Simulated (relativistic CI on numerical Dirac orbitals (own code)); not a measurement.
## Electric-dipole lines of Th LXIII

Calculated at this level of theory: Dirac-Coulomb-Breit CI, orbitals from a KLI potential per configuration, model QED (radiative potential, 1s self-energy scaled to tabulated hydrogen-like ionisation energies), unscaled Slater integrals (own radial code, finite nucleus).

Configurations in the expansion (outside the closed core [Ne]): 3s2.3p6.3d10, 3s2.3p6.3d9.4s, 3s2.3p6.3d9.4p, 3s2.3p6.3d9.4d, 3s2.3p5.3d10.4s, 3s2.3p6.3d9.4f, 3s2.3p5.3d10.4p, 3s2.3p6.3d8.4s2, 3s2.3p5.3d10.4d, 3s2.3p6.3d8.4s.4p, 3s.3p6.3d10.4s, 3s2.3p6.3d9.5s, 3s2.3p5.3d10.4f, 3s2.3p6.3d8.4p2, 3s2.3p6.3d8.4s.4d, 3s2.3p6.3d9.5p. Levels of other configurations are missing.

```tsv
λ vac (nm)	Lower	Upper	A (s⁻¹)	log gf	S velocity/length
0.31560	3s2.3p6.3d10 1S_0 [1]	3s2.3p5.3d10.4d 1P°_1 [70]	3.00e+14	0.13	0.97
0.33867	3s2.3p6.3d10 1S_0 [1]	3s2.3p6.3d9.4f 1P°_1 [59]	1.01e+15	0.72	0.96
0.35347	3s2.3p6.3d10 1S_0 [1]	3s2.3p6.3d9.4f 3D°_1 [51]	5.83e+14	0.52	0.96
0.94025	3s2.3p6.3d9.4p 3F°_4 [10]	3s2.3p6.3d9.5s 3D_3 [84]	1.57e+13	0.16	1.00
1.8314	3s2.3p6.3d9.4s 3D_3 [2]	3s2.3p5.3d10.4s 3P°_2 [22]	3.77e+12	-0.02	0.94
2.4935	3s2.3p6.3d9.4p 3P°_2 [4]	3s2.3p6.3d9.4d 3F_3 [21]	1.53e+12	0.00	1.02
2.4998	3s2.3p6.3d9.4p 3F°_3 [5]	3s2.3p6.3d9.4d 3F_3 [21]	1.98e+12	0.11	0.97
2.5104	3s2.3p6.3d9.4p 3P°_2 [4]	3s2.3p6.3d9.4d 3D_2 [20]	2.67e+12	0.10	0.97
2.5235	3s2.3p6.3d9.4p 3F°_2 [8]	3s2.3p6.3d9.4d 3G_3 [31]	3.42e+12	0.36	1.04
2.5270	3s2.3p6.3d9.4p 3F°_3 [5]	3s2.3p6.3d9.4d 3G_4 [19]	3.40e+12	0.47	1.04
2.5541	3s2.3p6.3d9.4p 3P°_2 [4]	3s2.3p6.3d9.4d 3P_1 [18]	2.89e+12	-0.07	0.97
2.8403	3s2.3p6.3d9.4s 3D_3 [2]	3s2.3p6.3d9.4p 3D°_3 [13]	1.45e+12	0.09	0.97
2.8573	3s2.3p6.3d9.4s 1D_2 [3]	3s2.3p6.3d9.4p 3D°_3 [13]	1.11e+12	-0.02	1.02
2.8770	3s2.3p6.3d9.4s 1D_2 [3]	3s2.3p6.3d9.4p 1P°_1 [12]	2.32e+12	-0.06	0.95
2.8836	3s2.3p6.3d9.4s 3D_2 [7]	3s2.3p6.3d9.4p 3F°_3 [16]	2.47e+12	0.33	1.03
2.8860	3s2.3p6.3d9.4s 3D_3 [2]	3s2.3p6.3d9.4p 3F°_4 [10]	2.45e+12	0.44	1.04
2.8875	3s2.3p6.3d9.4s 1D_2 [3]	3s2.3p6.3d9.4p 1D°_2 [11]	1.92e+12	0.08	0.98
2.8903	3s2.3p5.3d10.4s 3P°_2 [22]	3s2.3p5.3d10.4p 3D_3 [60]	2.54e+12	0.35	0.98
4.7711	3s2.3p6.3d9.4p 3F°_3 [16]	3s2.3p6.3d9.4d 3G_4 [37]	6.55e+11	0.30	1.06
4.7752	3s2.3p6.3d9.4p 3F°_4 [10]	3s2.3p6.3d9.4d 3G_5 [25]	6.48e+11	0.39	1.07
```

Terms are leading LS components. Brackets give the number of a level in order of energy, since labels repeat. The list gives strong lines, with weight on those to low levels, among the lowest 200 of 455 levels, so that lines to higher ones, which can be the strongest, are missing. Levels whose partners in the same complex of configurations lie outside the list can be far off, and so can their lines. Rates are taken at the computed energies, electric ones in the length gauge. A velocity-to-length ratio far from 1 marks an uncertain rate.

At this charge energies of transitions that change n are usually good to better than 1 %, and those within a shell (Δn = 0) to a few per cent.

LS names give the leading component of a level, which can be under half, so a name can repeat, a term be missing and a line seem to break the LS rules.

Cost: the run behind this needed 1.2 s of wall time on one thread (processor not recorded).
